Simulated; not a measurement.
Program: an electronic-structure code.

Input file:

```yaml
crystal:
  periodic: [false, false, false]
  atoms:
    - { symbol: Si, position_ang: [-0.108411, 0.087871, -0.059318] }
    - { symbol: O, position_ang: [-0.022108, 0.043014, 1.65667] }
    - { symbol: H, position_ang: [-0.913899, -0.016067, 2.061199] }
    - { symbol: H, position_ang: [1.332185, 0.243666, -0.406527] }
    - { symbol: H, position_ang: [-0.90676, 1.257306, -0.545373] }
    - { symbol: "N", position_ang: [-0.94865, -1.318152, -0.594889] }
    - { symbol: H, position_ang: [-0.546548, -2.234348, -0.390735] }
    - { symbol: H, position_ang: [-1.579351, -1.312261, -1.394621] }
    - { symbol: F, position_ang: [0.933559, -2.384209, 1.395967] }
    - { symbol: H, position_ang: [0.041589, 0.187871, -0.059318] }
basis:
  gaussian: { orbitals: "6-31G*" }
hamiltonian:
  xc: blyp
  dispersion: d4
neb:
  order_check: false
  images: 9
  f_tol: 0.2
  max_iterations: 8
  final_atoms:
    - { symbol: Si, position_ang: [0.50397673, -0.16257955, -0.56041578] }
    - { symbol: O, position_ang: [-0.96382194, -0.79433231, 2.3964656] }
    - { symbol: H, position_ang: [-1.06195646, -1.75014624, 2.59353131] }
    - { symbol: H, position_ang: [1.31272828, -0.45354354, -1.78071676] }
    - { symbol: H, position_ang: [0.23863159, 1.28978371, -0.36341965] }
    - { symbol: "N", position_ang: [-0.98309795, -1.02006501, -0.69980326] }
    - { symbol: H, position_ang: [-1.58626202, -0.99246328, 0.12975675] }
    - { symbol: H, position_ang: [-0.98168499, -1.94792509, -1.12652349] }
    - { symbol: F, position_ang: [1.41659375, -0.61513188, 0.74562193] }
    - { symbol: H, position_ang: [-0.01110599, -0.72279781, 2.15720535] }
  initial_path: idpp
```

Command:

```bash
$ dft run input.yaml --threads 1 --pin off --max-ram 2048MiB --backend cpu --events-out ev --progress --plain --runs-dir out
```

**Question.** What happens when this is run, and what is wrong with the input?

**Answer.** The last atom was typed 0.18 Å from the first. The program accepted the input, but its numbers aren't properties of this system. The calculation hadn't finished when its time ran out.

```
WARN: NEB end point (image 0): max|allowed force component| = 3.701e3 eV/Å (the criterion of neb.relax_end_points is 4.000e-2). That is over neb.f_tol: it is no minimum, so the barrier can be far off. Relax it first
NEB end point (image 10): max|allowed force component| = 2.609e-2 eV/Å (the criterion of neb.relax_end_points is 4.000e-2)
NEB iter   1: max|band force component| = 2.641e2 eV/Å  barrier→ = 0.0000 eV  barrier← = 458.2304 eV  Δτ_max = 0.2000 Å  (1908 SCF iters)
Error: SIGTERM received: run cancelled behind 581 evaluations of the mean field
```

Cost: the BLYP-D4/6-31G* path search behind this (10 atoms in its input) was stopped at its time limit after 90 s of wall time on one thread of Intel Xeon Platinum 8259CL (Skylake/Cascade Lake), with a peak memory of 0.17 GiB. The host was shared with other jobs. The program was a development build.
